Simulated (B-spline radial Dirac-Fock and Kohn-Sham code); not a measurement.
## Compton profile of Cm⁸⁵⁺

System: the Cm⁸⁵⁺ ion, configuration [Ne] 3s1.

Input file task.json (cfg lists n, l and occupation; rrms is the nuclear radius in fm):

```json
{"items": [{
  "Z": 96,
  "q": 85,
  "cfg": [[1, 0, 2], [2, 0, 2], [2, 1, 6], [3, 0, 1]],
  "A": 247,
  "rrms": 5.8153,
  "do": ["scatter"],
  "s": [0.0, 0.09, 0.11, 0.13, 0.16, 0.2, 0.25, 0.31, 0.38, 0.47, 0.58, 0.71, 0.88, 1.09, 1.34, 1.66, 2.04, 2.52, 3.12, 3.85, 4.75, 5.86, 7.24],
  "pz": [0, 0.1, 0.2, 0.3, 0.4, 0.5, 0.6, 0.8, 1.0, 1.2, 1.4, 1.6, 1.8, 2.0, 2.5, 3.0, 4.0, 5.0, 7.0, 10.0, 15.0, 20.0, 30.0, 40.0, 60.0, 100.0],
  "hv_scatter": [1000, 2000, 5000, 20000, 30000, 50000, 100000, 1000000]
}]}
```

Run with: `python xray_run.py task.json out`

These are calculated numbers from an atomic code on a B-spline grid; the model is the impulse approximation on relativistic Hartree-Fock (Dirac-Fock) wave functions, averaged over the configuration. pz is in atomic units of momentum; subshell profiles are per electron, for a selection of subshells; open shells are spread over both j values by their weights.

```
 pz   J total   J 2s1/2   J 2p1/2   J 3s1/2
  0    0.1918    0.0245    0.0117    0.0487
0.8    0.1913    0.0245    0.0117    0.0484
  1    0.1911    0.0245    0.0117    0.0482
1.2    0.1908    0.0244    0.0117    0.0479
1.4    0.1904    0.0244    0.0117    0.0476
1.6    0.1900    0.0244    0.0117    0.0473
1.8    0.1895    0.0243    0.0117    0.0469
  2    0.1890    0.0243    0.0117    0.0464
2.5    0.1874    0.0241    0.0117    0.0452
  3    0.1856    0.0240    0.0117    0.0437
  4    0.1812    0.0235    0.0117    0.0402
  5    0.1760    0.0230    0.0117    0.0361
  7    0.1641    0.0217    0.0117    0.0272
 10    0.1460    0.0191    0.0116    0.0154
 15    0.1222    0.0141    0.0112   0.00580
 20    0.1037   0.00937    0.0104   0.00450
 30   0.06836   0.00324   0.00797   0.00319
 40   0.04141   0.00107   0.00532   0.00105
 60   0.01683  0.000599   0.00199  0.000157
100  0.004739  0.000373  0.000306  0.000109
```

J(0) = 0.1918. The 2p3/2 subshell gives the largest part, 30 %.

Mean momentum ⟨p⟩ by subshell (a.u.): 1s1/2 121, 2s1/2 43.7, 2p1/2 56.2, 2p3/2 44.2, 3s1/2 23.7.
